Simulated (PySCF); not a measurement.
# Zn2PH3O2

Zn2PH3O2 is a small molecule, neutral, singlet. The structure, one conformer, was relaxed in the gas phase by PBE0-D3(BJ)/def2-SVP. No frequency run checks that it is a minimum.

SMILES: [OH][Zn][O][Zn][PH2]

Coordinates in Å:
```
O1      2.674    0.404    2.409
Zn2     1.066    0.637    1.710
O3     -0.517    0.799    0.984
Zn4    -1.174    0.157   -0.520
P5     -2.124   -0.595   -2.443
H6      2.943    1.095    3.022
H7     -0.870   -0.563   -3.134
H8     -1.953   -1.963   -2.056
```

Shieldings: GIAO PBE0/pcSseg-2. Shifts are against computed references at the same level: H TMS (σ 31.24 ppm). Core levels by delta-SCF with SCAN, pcX-2 on the ionised atom and pcseg-1 elsewhere, spin-free X2C (2p3/2 is the spin-free 2p value less a third of a first-order spin-orbit splitting); from the vacuum level, for chosen atoms.

Problem. Give the shieldings and core levels atom by atom.

Solution. 
```
atoms   bonded to  σ (ppm)  δ (ppm)  core level (eV)
   O1  1 Zn + 1 H    353.8        -        1s 537.39
  Zn2         2 O   1563.3        -                -
   O3        2 Zn    298.7        -        1s 536.00
  Zn4   1 O + 1 P   1622.6        -                -
   P5  1 Zn + 2 H    658.3        -     2p3/2 136.20
   H6         1 O    31.42    -0.17                -
   H7         1 P    30.46     0.78                -
   H8         1 P    30.45     0.80                -
```

Values are those of this one static structure; atoms that internal rotation interchanges would show their mean in an NMR spectrum.

Problem. Which of O1, O3 holds its core electrons tightest, and by how much against the loosest?

Solution. O1 (bonded to 1 Zn + 1 H), by 1.40 eV over O3 (bonded to 2 Zn).

Problem. By CAM-B3LYP/def2-SVPD (TDDFT singlets, Tamm-Dancoff triplets, ionisation by delta-SCF), where does absorption start, and what does vertical ionisation take?

Solution. The lowest singlet lies at 5.28 eV (f 0.005), the strongest of the first 6 at 5.49 eV (f 0.196), the lowest triplet at 4.73 eV; vertical ionisation takes 9.53 eV.

Time and hardware: 3 timed runs behind this (inputs of 8 atoms) took 15 s to 2.1 min of wall time each, on one thread of Arm Neoverse V2. Among them: PBE0/pcSseg-2 NMR shielding, 66 s; TDDFT CAM-B3LYP/def2-SVPD, 2.1 min. This isn't a like-for-like benchmark. The hosts were shared with other jobs.
